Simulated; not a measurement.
Isomers of C₂H₆F₂Si, relaxed with PBE0-D4/def2-TZVP; electronic energies, one conformer each and not always the lowest. Functionals use def2-TZVPP; CBS adds triple-zeta CCSD(T) − MP2 to the MP2 limit of def2-TZVPP and def2-QZVPP.

Q: Order them by energy at frozen-core CCSD(T)/CBS, lowest first. (An estimate is asked.)
A. `C[SiH2]C(F)F`
B. `C[Si](C)(F)F`
C. `C[SiH](F)CF`
D. `CC[SiH](F)F`
E. `CC(F)[SiH2]F`

A: B (0.0 kcal/mol), D (16.1 kcal/mol), C (68.3 kcal/mol), E (78.1 kcal/mol), A (117.1 kcal/mol).

Q: How do B3LYP-D4, HF/CBS(def2), PBE0-D4, ωB97M-V place them (kcal/mol, against `C[Si](C)(F)F`)? (An estimate is asked.)

A: The calculation gave: 
```tsv
isomer	B3LYP-D4	HF/CBS(def2)	PBE0-D4	ωB97M-V
`CC(F)[SiH2]F`	75.4	76.9	75.7	77.0
`CC[SiH](F)F`	16.2	15.0	16.5	16.8
`C[SiH](F)CF`	65.6	67.5	65.7	66.9
`C[SiH2]C(F)F`	112.4	116.9	111.2	113.8
```

B3LYP here is the variant with VWN-RPA as its local correlation; programs differ in this.

Wall-clock times of runs on species here: CCSD(T)/def2-TZVPP single point (5 runs), 82 s to 3.4 min each. They ran on 4 threads of various Arm Neoverse and Intel Xeon processors. Shared hosts; development build.
